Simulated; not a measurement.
Calculated with an electronic-structure code (gas phase, PBE0-D4/def2-TZVP geometries, no zero-point term in ΔE). CCSD(T)/CBS is the MP2 limit (def2-TZVPP, def2-QZVPP) plus CCSD(T) − MP2 in def2-TZVPP, frozen cores. DFT in def2-TZVPP. HSE06 is defined as in plane-wave codes. def2 core potentials past Kr. For Te outer-core shells are correlated without core-valence functions, which leaves a few kJ/mol of doubt a bond. One conformer a species, not always the lowest.

`N[SiH2]CBO` + `[SiH3][TeH]` → `OB[SiH3]` + `N[SiH2]C[TeH]`  (redistribution)

`N[SiH2]CBO`:

Cartesian coordinates in Å:
```
N 0.767 -1.652 1.201
Si 0.563 -1.108 -0.417
C -0.814 0.144 -0.718
B -0.585 1.461 0.061
O 0.008 2.509 -0.572
H 1.145 -1.040 1.906
H 0.113 -2.303 1.605
H 0.272 -2.313 -1.239
H 1.850 -0.497 -0.844
H -0.841 0.310 -1.802
H -1.739 -0.354 -0.408
H -0.877 1.577 1.226
H 0.139 3.267 0.001
```

`[SiH3][TeH]`:

Cartesian coordinates in Å:
```
Si 0.168 -0.497 -0.383
Te 0.466 1.214 1.408
H -0.065 0.136 -1.704
H 1.445 -1.253 -0.404
H -0.956 -1.414 -0.073
H -1.059 1.813 1.157
```

`OB[SiH3]`:

Cartesian coordinates in Å:
```
O -0.675 1.677 0.308
B -0.700 0.441 -0.237
Si 0.822 -0.844 0.139
H -1.437 2.216 0.076
H -1.629 0.127 -0.938
H 1.455 -1.260 -1.146
H 0.286 -2.080 0.778
H 1.878 -0.278 1.022
```

`N[SiH2]C[TeH]`:

```xyz
11

N     1.737   -0.226   -1.051
Si    0.273   -0.564   -0.223
C    -0.758    0.922    0.267
Te   -2.524    0.290    1.316
H     2.548    0.127   -0.571
H     1.749    0.017   -2.027
H     0.626   -1.285    1.029
H    -0.563   -1.410   -1.111
H    -0.216    1.635    0.890
H    -1.126    1.443   -0.620
H    -1.746   -0.949    2.100
```

CCSD(T)/CBS gives +125.5 kJ/mol.

(1) Another level gave +127.7 kJ/mol. Which?
A. SCS-MP2/def2-TZVPP
B. r2SCAN0/def2-TZVPP
C. BLYP-D4/def2-TZVPP
D. HSE06-D4/def2-TZVPP

(2) What do rigid-rotor, harmonic-oscillator terms from PBE0-D4/def2-TZVP frequencies (298.15 K, 1 bar) make of the CCSD(T)/CBS value? (Estimate.)

Largest T1 diagnostic among the species: 0.014.

Answers

(1) A. SCS-MP2/def2-TZVPP 127.7, HSE06-D4 132.5, BLYP-D4 120.8, r2SCAN0 139.9 kJ/mol.

(2) The calculation gave: ΔZPE = -3.2 kJ/mol, ΔH = +123.3 kJ/mol, ΔS = 7 J/(mol·K), ΔG = +121.3 kJ/mol. Modes under 50 cm⁻¹ make the entropy rough.

From r2SCAN to r2SCAN0 (25 % exact exchange), in def2-TZVPP and without D4, ΔE moves by +4.7 kJ/mol. At CCSD(T), def2-SVP lies +10.6 kJ/mol from the extrapolated value and def2-TZVPP −0.9 kJ/mol. Leaving LDA and LC-ωPBE aside and taking each functional with its dispersion term where it has one, the values, not all of them listed here, spread over 19.0 kJ/mol, from BLYP-D4 to r2SCAN0-D4. LDA lies +4.3 kJ/mol from PBE without D4.

CCSD(T)/CBS has its own doubt, a few kJ/mol and more with outer-core shells, so smaller differences from it don't rank the levels.

Wall-clock times of runs on species here (6 to 13 atoms): BLYP-D4/def2-TZVPP single point (4 runs), 1.5 to 2.9 s each; PBE0-D4/def2-TZVPP single point (4 runs), 1.9 to 3.5 s each; CCSD(T)/def2-SVP single point (4 runs), 1.1 to 7.5 s each; r2SCAN0-D4/def2-TZVPP single point (4 runs), 3.5 to 6 s each; PBE0-D4/def2-TZVP relaxation (4 runs), 12 to 92 s each; CCSD(T)/def2-TZVPP single point (4 runs), 23 s to 4 min each. They ran on 2 to 4 threads of Arm Neoverse V1 or Arm Neoverse V2 (where recorded). Some hosts were shared with other jobs. The program was a development build.
